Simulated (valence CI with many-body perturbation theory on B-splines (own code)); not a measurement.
The numbers below are computed, except where a source is named.
# No⁷⁹⁺: input, log and results

Level of theory: configuration interaction combined with many-body perturbation theory (CI+MBPT): five valence electrons over a frozen Dirac-Fock core [Ar], radial functions for each j: 3 s, 3 p, 2 d, 2 f, with the one-electron correlation potential Σ1 (screened to all orders), the two-electron term Σ2, the three-electron term Σ3, Breit, model QED; selected single and double excitations, second order for the rest, scaled by the run's own slope (own B-spline code, finite nucleus).

Command, and the settings that its task file holds:

```sh
python run_cv.py task.json out
```

```
atom No  Z=102  mass_number=259  rms_radius_fm=5.8989
core [Ar]
valence 3d5
avg = 1
basis = S
breit = 1
cap = 10000
capref = 1200
cscale = 1
de = 0.0
dress = 0
eps = 2e-08
extrap = 1
h = 0.27
hh = 1
l2 = 3
lcore = 6
maxit = 60
n2 = 5
natural = 1
nlev = 21
nno = [0, 0, 0, 0, 0]
nroot = 26
nsp = [3, 3, 2, 2, 0]
pt2 = 1
qed = 1
rpa = 1
s1 = 1
s2 = 1
s3 = 1
screen = 1
tol = 2e-05
whole = 1
```

It took 13 s on 1 thread of Arm Neoverse V1 (shared host).

Log. The first blocks belong to the next ion, which gives the ionisation energy. Fields: 2J, parity (1 odd), roots, reference size, generating configurations, candidates as configurations/state functions, variational space P, stored matrix elements, Davidson steps; e2 is the range of second-order energies in hartree. The first line gives the box (bohr), its intervals, the orbitals and the steps of their self-consistent field. Window is the range of levels sought, series limit the energy at which the first omitted orbital would enter, core excitation an estimate of the first excitation out of the core, left out the lowest levels not solved, and shifts from estimates the range by which levels moved from their first estimate, all in cm⁻¹.

```
rmax 1.4 intervals 54 orbitals 17 references ['3d5', '3d4 4s', '3d4 4p'] scf 3 t 0.8
2J=0 par=0 roots 2 ref 17 generators 2 cand 202/343 P 180/305 nnz 0 it 0
2J=0 par=0 roots 2 ref 17 generators 4 cand 35/55 P 192/328 nnz 0 it 0
   second order: generators 4 cand 23/32 e2 -0.00000 -0.00000
reference levels 556, estimated 10, window 3023387 1/cm; series limit 55777562, core excitation 3915786
2J=5 par=0 roots 3 ref 81 generators 3 cand 138/1434 P 196/2063 nnz 0 it 4
2J=5 par=0 roots 3 ref 81 generators 4 cand 104/964 P 220/2414 nnz 0 it 4
   second order: generators 5 cand 220/3536 e2 -0.00000 -0.00000
2J=11 par=0 roots 1 ref 35 generators 1 cand 62/659 P 140/1216 nnz 0 it 0
2J=11 par=0 roots 1 ref 35 generators 3 cand 105/685 P 162/1474 nnz 0 it 4
   second order: generators 3 cand 83/427 e2 -0.00000 -0.00000
2J=7 par=0 roots 2 ref 72 generators 2 cand 149/1544 P 169/1933 nnz 0 it 5
2J=7 par=0 roots 2 ref 72 generators 3 cand 116/1069 P 191/2286 nnz 0 it 4
   second order: generators 3 cand 94/716 e2 -0.00000 -0.00000
2J=3 par=0 roots 2 ref 67 generators 2 cand 157/1182 P 184/1667 nnz 0 it 5
2J=3 par=0 roots 2 ref 67 generators 3 cand 120/807 P 210/1922 nnz 0 it 4
   second order: generators 4 cand 234/3467 e2 -0.00000 -0.00000
2J=9 par=0 roots 1 ref 56 generators 2 cand 159/1408 P 145/1574 nnz 0 it 4
2J=9 par=0 roots 1 ref 56 generators 2 cand 130/998 P 166/1911 nnz 0 it 4
   second order: generators 3 cand 109/661 e2 -0.00000 -0.00000
2J=1 par=0 roots 1 ref 39 generators 2 cand 135/601 P 181/967 nnz 0 it 0
2J=1 par=0 roots 1 ref 39 generators 2 cand 107/431 P 208/1112 nnz 0 it 0
   second order: generators 2 cand 80/286 e2 -0.00000 -0.00000
left out: unestimated 5004902, estimated none, shifts from estimates -50 to 84
operators 0.8
```

The Davidson iterations converged. The settings are bad on purpose, so the numbers may not be properties of the ion.

The last digits are not significant, and no measured levels were compared; by estimate large intervals hold to a few tenths of a per cent, small ones and those within an open d or f shell to about a per cent. The list stops below the first excitations out of the core. Only levels of the ground parity were solved; by the run's estimate the other parity begins above the list, which can be wrong where configurations are misplaced.

```yaml
Valence_energy: -2085.211 hartree
Ionisation_energy: "10661 eV (NIST: 10660 ± 140 eV (theoretical))"
Reference_configurations_for_the_orbitals: 3d5, 3d4 4s, 3d4 4p
Radial_orbitals: 17
Box_radius: 1.433 bohr
Largest_variational_space: 2414
Lowest_levels: (3d3/2^4 3d5/2) J=5/2 0.00, (3d3/2^3 3d5/2^2) J=5/2 [a] 303.47, (3d3/2^3 3d5/2^2) J=11/2 317.78, (3d3/2^3 3d5/2^2) J=7/2 [a] 318.57, (3d3/2^3 3d5/2^2) J=3/2 [a] 323.54, (3d3/2^3 3d5/2^2) J=9/2 328.87, (3d3/2^3 3d5/2^2) J=5/2 [b] 336.58, (3d3/2^3 3d5/2^2) J=7/2 [b] 342.36, (3d3/2^3 3d5/2^2) J=1/2 346.78, (3d3/2^3 3d5/2^2) J=3/2 [b] 374.85 eV
```

Levels are named by their leading jj configuration (3d3/2^4 stands for four electrons in 3d with j = 3/2), which in mixed levels can hold well under half, so a name can repeat and another be missing. Letters in brackets count levels of one name in rising energy.
